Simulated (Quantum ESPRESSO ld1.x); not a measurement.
The run below uses ld1.x (Quantum ESPRESSO 7.5).

```
 &input
    atom='Am',
    iswitch=1,
    rel=1,
    lsd=1,
    dft='SLA-VWN',
    config='[Ne] 3s2 3p2',
    verbosity='high',
    prefix='ld1',
    max_out_wfc=37,
    file_charge='ld1.rho',
 /
```

Command: `OMP_NUM_THREADS=1 ld1.x < ld1.in > ld1.out`

It prints, in part:

```
     Program LD1 v.7.5 starts

     --------------------------- All-electron run ----------------------------

     scalar relativistic calculation

     atomic number is 95.00
     dft =SLA-VWN   lsd =1 sic =0 latt =0  beta=0.20 tr2=1.0E-14
     Exchange-correlation= SLA-VWN
                           (   1   2   0   0   0   0   0)
     mesh =2145 r(mesh) =  99.29777 a.u. xmin = -8.00 dx = 0.00800
     1 Ry =  13.60569312 eV, c = 137.03599908

     n l     nl                  e(Ry)          e(Ha)          e(eV)
     1 0     1S 1( 1.00)   -9812.419796374   -4906.209898187-133504.7725435
     2 0     2S 1( 1.00)   -2305.724706970   -1152.862353485 -31370.9827891
     2 1     2P 1( 3.00)   -1994.253109557    -997.126554778 -27133.1958182
     3 0     3S 1( 1.00)    -930.217857436    -465.108928718 -12656.2587058
     3 1     3P 1( 2.00)    -840.698898379    -420.349449190 -11438.2912202
     1 0     1S 2( 1.00)   -9811.558130029   -4905.779065014-133493.0489756
     2 0     2S 2( 1.00)   -2304.986532714   -1152.493266357 -31360.9394167
     2 1     2P 2( 3.00)   -1993.342221207    -996.671110604 -27120.8025509
     3 0     3S 2( 1.00)    -927.680676181    -463.840338090 -12621.7385962
     3 1     3P 2( 0.00)    -838.180985592    -419.090492796 -11404.0332715

     final scf error:  6.4E-15 reached in  15 iterations

     Etot =  -42657.567197 Ry,  -21328.783599 Ha, -580385.768659 eV
     Total magnetization:    2.00 Bohr mag.

     Ekin =   53877.569329 Ry,   26938.784664 Ha,  733041.674502 eV
     Encl =  -99183.984333 Ry,  -49591.992167 Ha,-1349466.853551 eV
     Eh   =    3055.169472 Ry,    1527.584736 Ha,   41567.698269 eV
     Exc  =    -406.321665 Ry,    -203.160832 Ha,   -5528.287879 eV
```

Run on one thread of a shared host, so times are rough (Intel(R) Xeon(R) Processor @ 2.60GHz): 0.53 s of CPU time, 0.72 s wall, 15 iterations on 2145 mesh points.
